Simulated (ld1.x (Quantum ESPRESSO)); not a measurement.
Ac (Z = 89): RRKJ pseudisation with LDA (PZ), scalar-relativistic reference atom.

Input for ld1.x (Quantum ESPRESSO) 7.5:

```
&input
   title='Ac', zed=89., rel=1, dft='PZ', iswitch=3,
   config='[Rn] 5f0 6d1 7s1 7p1',
   nld=4, rlderiv=4.35, eminld=-5.0, emaxld=5.0, deld=0.02
 /
 &inputp
   pseudotype=2, tm=.false., lloc=0,
   nlcc=.false.,
   file_pseudopw='Ac.UPF', file_wfcaegen='ae.wfc', file_wfcncgen='nc.wfc', file_beta='beta', file_chi='chi'
 /
4
6P  2  1   6.00   0.00  2.25  2.25  0.0
6D  3  2   1.00   0.00  4.00  4.00  0.0
5F  4  3   0.00   0.00  2.10  2.10  0.0
6S  1  0   2.00   0.00  1.80  1.80  0.0
 &test
   configts(1)='5f0 6s2 6p6 6d1 7s1 7p1'
 /
```

Command:

```bash
ld1.x < Ac.in > Ac.out
```

Resulting log (shortened: banner, matrices, multipoles, cross overlaps and the repeated all-electron block are left out):

```
[... start of the log left out ...]
     s(1S/1S) =  1.000000  <r> =   0.0143  <r2> =    0.0003  r(max) =   0.0086
     s(2S/2S) =  1.000000  <r> =   0.0602  <r2> =    0.0043  r(max) =   0.0510
     s(2P/2P) =  1.000000  <r> =   0.0556  <r2> =    0.0038  r(max) =   0.0428
     s(3S/3S) =  1.000000  <r> =   0.1553  <r2> =    0.0276  r(max) =   0.1439
     s(3P/3P) =  1.000000  <r> =   0.1588  <r2> =    0.0293  r(max) =   0.1457
     s(4S/4S) =  1.000000  <r> =   0.3378  <r2> =    0.1288  r(max) =   0.3203
     s(4P/4P) =  1.000000  <r> =   0.3628  <r2> =    0.1494  r(max) =   0.3409
     s(3D/3D) =  1.000000  <r> =   0.1443  <r2> =    0.0243  r(max) =   0.1193
     s(5S/5S) =  1.000000  <r> =   0.7135  <r2> =    0.5690  r(max) =   0.6696
     s(5P/5P) =  1.000000  <r> =   0.8045  <r2> =    0.7267  r(max) =   0.7493
     s(4D/4D) =  1.000000  <r> =   0.3775  <r2> =    0.1641  r(max) =   0.3452
     s(6S/6S) =  1.000000  <r> =   1.5957  <r2> =    2.8445  r(max) =   1.4533
     s(5D/5D) =  1.000000  <r> =   0.9611  <r2> =    1.0506  r(max) =   0.8597
     s(4F/4F) =  1.000000  <r> =   0.3788  <r2> =    0.1688  r(max) =   0.3009
     s(6P/6P) =  1.000000  <r> =   1.9695  <r2> =    4.3669  r(max) =   1.7531
     s(5F/5F) =  1.000000  <r> =   2.0255  <r2> =    5.6321  r(max) =   1.2509
     s(6D/6D) =  1.000000  <r> =   3.3867  <r2> =   13.5449  r(max) =   2.6153
     s(7S/7S) =  1.000000  <r> =   4.2065  <r2> =   19.9384  r(max) =   3.6651
     s(7P/7P) =  1.000000  <r> =   5.9942  <r2> =   40.7449  r(max) =   5.0727

     ------------------------ End of All-electron run ------------------------

     --------------------- Generating NC pseudopotential ---------------------

      Generating local pot.: lloc=0, matching radius rcloc =   1.8000

      Wfc   6P  rcut= 2.251  Estimated cut-off energy=       35.36 Ry
     l=   1 Node at 0.12699134
      This function has    1 nodes for 0 < r <    2.251

 %%%%%%%%%%%%%%%%%%%%%%%%%%%%%%%%%%%%%%%%%%%%%%%%%%%%%%%%%%%%%%%%%%%%%%%%%%%%%%
     Error in routine compute_phi (1):
     phi has nodes before r_c
 %%%%%%%%%%%%%%%%%%%%%%%%%%%%%%%%%%%%%%%%%%%%%%%%%%%%%%%%%%%%%%%%%%%%%%%%%%%%%%

     stopping ...
```

The run stopped because the RRKJ expansion in Bessel functions gave a pseudo-wave with a node inside its radius.

The run took about 0.2 s on one core of a shared server CPU.
